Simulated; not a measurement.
Results of a calculation; reference values are marked as such.
Pa4+, 87 electrons, occupied as [Xe] 4f14 5d10 5f(5/2: 2, 7/2: 0) 6s1 6p6 (not the ground configuration).

Level of theory: Dirac Kohn-Sham, PBE, spin-unpolarised, spherical densities, finite nucleus; Fermi nuclear charge, rms radius 5.6995 fm (a radial shooting solver on a logarithmic mesh with Libxc functionals).

Energy parts (eV):
part                       energy
total                  -742391.19
kinetic                 902732.45
electron-nucleus      -1906786.02
Hartree                 274390.11
exchange-correlation    -12727.73

Orbitals (lengths in bohr, moments of r in powers of bohr; r(max) is where P^2 peaks; r(90%) holds 90 % of the orbital's charge):
1s1/2: occ. 2; eigenvalue (eV) -112666.5; <r> 0.01388; <r^4> 2.080e-07; r(90%) 0.0257; r(max) 0.008290
2s1/2: occ. 2; eigenvalue (eV) -20986.17; <r> 0.05750; <r^4> 0.00002838; r(90%) 0.0909; r(max) 0.04938
2p1/2: occ. 2; eigenvalue (eV) -20249.87; <r> 0.04660; <r^4> 0.00001626; r(90%) 0.0788; r(max) 0.03532
2p3/2: occ. 4; eigenvalue (eV) -16624.86; <r> 0.05669; <r^4> 0.00003017; r(90%) 0.0922; r(max) 0.04413
3s1/2: occ. 2; eigenvalue (eV) -5304.635; <r> 0.1496; <r^4> 0.001010; r(90%) 0.221; r(max) 0.1393
3p1/2: occ. 2; eigenvalue (eV) -4965.585; <r> 0.1406; <r^4> 0.0008572; r(90%) 0.213; r(max) 0.1290
3p3/2: occ. 4; eigenvalue (eV) -4132.863; <r> 0.1588; <r^4> 0.001345; r(90%) 0.238; r(max) 0.1465
3d3/2: occ. 4; eigenvalue (eV) -3586.469; <r> 0.1370; <r^4> 0.0008546; r(90%) 0.213; r(max) 0.1128
3d5/2: occ. 6; eigenvalue (eV) -3416.483; <r> 0.1424; <r^4> 0.0009730; r(90%) 0.220; r(max) 0.1174
4s1/2: occ. 2; eigenvalue (eV) -1368.726; <r> 0.3258; <r^4> 0.02065; r(90%) 0.467; r(max) 0.3103
4p1/2: occ. 2; eigenvalue (eV) -1215.632; <r> 0.3242; <r^4> 0.02107; r(90%) 0.470; r(max) 0.3062
4p3/2: occ. 4; eigenvalue (eV) -999.7824; <r> 0.3605; <r^4> 0.03181; r(90%) 0.521; r(max) 0.3403
4d3/2: occ. 4; eigenvalue (eV) -753.3517; <r> 0.3578; <r^4> 0.03369; r(90%) 0.530; r(max) 0.3284
4d5/2: occ. 6; eigenvalue (eV) -713.5175; <r> 0.3688; <r^4> 0.03779; r(90%) 0.546; r(max) 0.3382
4f5/2: occ. 6; eigenvalue (eV) -389.9938; <r> 0.3596; <r^4> 0.04145; r(90%) 0.559; r(max) 0.2887
4f7/2: occ. 8; eigenvalue (eV) -379.7254; <r> 0.3651; <r^4> 0.04385; r(90%) 0.567; r(max) 0.2931
5s1/2: occ. 2; eigenvalue (eV) -329.6398; <r> 0.6829; <r^4> 0.3816; r(90%) 0.964; r(max) 0.6476
5p1/2: occ. 2; eigenvalue (eV) -270.6673; <r> 0.7115; <r^4> 0.4618; r(90%) 1.01; r(max) 0.6672
5p3/2: occ. 4; eigenvalue (eV) -220.4250; <r> 0.7903; <r^4> 0.7028; r(90%) 1.13; r(max) 0.7389
5d3/2: occ. 4; eigenvalue (eV) -133.6982; <r> 0.8893; <r^4> 1.218; r(90%) 1.29; r(max) 0.8021
5d5/2: occ. 6; eigenvalue (eV) -126.2591; <r> 0.9173; <r^4> 1.380; r(90%) 1.34; r(max) 0.8258
5f5/2: occ. 2; eigenvalue (eV) -37.7651; <r> 1.390; <r^4> 9.814; r(90%) 2.19; r(max) 1.082
5f7/2: occ. 0; eigenvalue (eV) -36.9340; <r> 1.417; <r^4> 10.59; r(90%) 2.23; r(max) 1.102
6s1/2: occ. 1; eigenvalue (eV) -80.6415; <r> 1.486; <r^4> 8.503; r(90%) 2.10; r(max) 1.378
6p1/2: occ. 2; eigenvalue (eV) -63.1567; <r> 1.638; <r^4> 12.86; r(90%) 2.33; r(max) 1.498
6p3/2: occ. 4; eigenvalue (eV) -54.1086; <r> 1.828; <r^4> 19.81; r(90%) 2.60; r(max) 1.673

The highest occupied level is 5f5/2 at -37.765 eV. The density falls to 0.001 e/bohr^3 at r = 3.50 bohr. Summed over all electrons, <r^2> = 47.50 bohr^2, which gives a Langevin (diamagnetic) susceptibility term of -37.6 x 10^-6 cm^3/mol.

The calculation behind this took 0.21 s on one thread (processor not recorded).
